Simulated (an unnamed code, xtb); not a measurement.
## C5H5ClF2: 10 structures ranked

10 gas-phase structures of C5H5ClF2, from a drawn sample of its isomers (lower ones may exist). Each was relaxed with GFN2-xTB; where two conformers were screened, the lower at r2SCAN-D4/def2-SVP is listed:

A. `FC[C@@H]1/C(=C/Cl)[C@H]1F`, a singlet
B. `C[C@@H](F)C#C[C@@H](F)Cl`, a singlet
C. `C=CC(=C)C(F)(F)Cl`, a singlet
D. `FC(F)(Cl)C1=CCC1`, a singlet
E. `FC=C1CC(F)(Cl)C1`, a singlet
F. `CC#C[C@](F)(Cl)CF`, a singlet
G. `C=C(F)C/C=C(/F)Cl`, a singlet
H. `C=C/C(F)=C(\Cl)CF`, a singlet
I. `FC1(F)[C@@H]2C[C@H]1[C@@H]2Cl`, a singlet
J. `C=C(Cl)C/C(F)=C/F`, a singlet

Q: Make a reasoned guess at their ranking by r2SCAN-D4/def2-SVP single-point energy.

A: Calculated order at r2SCAN-D4/def2-SVP: C (0.0), D (6.2), G (8.3), H (8.4), E (10.0), J (14.3), I (22.2), F (25.0), A (29.5), B (29.6) kcal/mol. Less than 1 kcal/mol parts G and H; A and B, so the order within those pairs means little.

Energies above the lowest of each column, in kcal/mol; the last columns are at PBE-D3(BJ)/def2-SVP geometries and were run for some of them only (a dash: not run or not comparable):

```tsv
structure	GFN2-xTB	HF/STO-3G	r2SCAN-D4/def2-SVP	PBE-D3(BJ)/def2-SVP	CCSD(T)/def2-SVP + ΔMP2/def2-TZVPP
C	13.7	20.9	0.0	0.0	0.0
D	7.9	5.0	6.2	4.3	8.3
G	10.0	22.6	8.3	6.1	7.6
H	11.4	26.7	8.4	7.3	7.3
E	0.0	0.0	10.0	7.2	10.0
J	12.8	25.7	14.3	11.4	–
I	14.8	9.9	22.2	–	–
F	18.7	25.7	25.0	–	–
A	17.9	37.2	29.5	–	–
B	21.4	27.6	29.6	–	–
```

CCSD(T)/def2-SVP + ΔMP2/def2-TZVPP puts C lowest of those it was run on; GFN2-xTB picks E, HF/STO-3G picks E. CCSD(T)/def2-SVP + ΔMP2/def2-TZVPP orders those it was run on as C (0.0), H (7.3), G (7.6), D (8.3), E (10.0) kcal/mol. Less than 1 kcal/mol parts H and G; G and D, so the order within those pairs means little. Flexible structures stand in one conformer each, not always the lowest. Frequencies (GFN2-xTB) were run for C, D, E, G, H alone. ΔMP2 is the change of the MP2 energy from the smaller to the larger basis.

Over these structures GFN2-xTB departs from r2SCAN-D4/def2-SVP by 6.2 kcal/mol on average once a common shift is removed. The r2SCAN-D4/def2-SVP energy: about 2 s on a shared host (unnamed code).

Hardware used for the timed runs behind this: 4 threads of Arm Neoverse V2. The machines were shared with other jobs. The unnamed code was a development build.
